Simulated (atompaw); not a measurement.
**Plane-wave convergence, PAW (atompaw) potential for beryllium (Be)**

```json
{
  "Element": "beryllium",
  "Generator": "atompaw 4.2.0.5",
  "Type": "PAW",
  "Functional": "LDA (PW92)",
  "Relativity": "scalar-relativistic",
  "Frozen core": "none",
  "Valence charge": "4",
  "Reference configuration": "1s2 2s0 2p0 (charge +2)",
  "Partial waves": "1s (bound): rc 0.40 bohr; 2s (bound, empty): rc 0.75 bohr; 2p (bound, empty): rc 3.00 bohr; 2p channel at -0.55 Ry: rc 3.00 bohr; 3d channel at 0.05 Ry: rc 3.00 bohr",
  "Local potential": "troulliermartins scheme with l = 3 at -0.5 Ry, radius 2.60 bohr",
  "Core correction": "none",
  "Augmentation charge": "sinc compensation charge, radius 2.85 bohr; PAW radius 3.00 bohr; waves and projectors: custom rrkj gramschmidtortho"
}
```

The pseudo-atom Hamiltonian at the reference potential is diagonalised in spherical Bessel functions j_l(qr) that vanish at 20 bohr, with q² up to the cutoff. All-electron valence levels (Ry): 1s -9.6139, 2s -1.4955, 2p -1.2418.

How do the lowest levels (Ry) of each channel move with the cutoff, and are there ghosts?

```
cutoff (Ry)     s #1     s #2     p #1     d #1     d #2     f #1  Σ f·Δε (mRy)
          8  -5.5183  -1.0227  -1.2414  -0.4535  -0.2525  -0.2495        8191.3
         18  -7.0293  -1.1656  -1.2418  -0.4536  -0.2526  -0.2495        5169.4
         35  -7.8041  -1.2441  -1.2418  -0.4536  -0.2526  -0.2495        3619.7
         55  -8.3578  -1.3271  -1.2418  -0.4536  -0.2526  -0.2495        2512.4
         90  -9.0003  -1.4411  -1.2418  -0.4536  -0.2526  -0.2495        1227.3
        140  -9.4386  -1.4921  -1.2418  -0.4536  -0.2526  -0.2495         350.8
        230  -9.5973  -1.4953  -1.2418  -0.4536  -0.2526  -0.2495          33.3
        400  -9.6140  -1.4955  -1.2418  -0.4536  -0.2526  -0.2495           0.0
```

Result: no extra level below or beside the all-electron valence levels (s, p, d, f tested); 10 mRy is reached at 300 Ry and 1 mRy at over 300 Ry.

Run time: the atompaw run behind this took 0.6 s of wall time on one thread (processor not recorded).
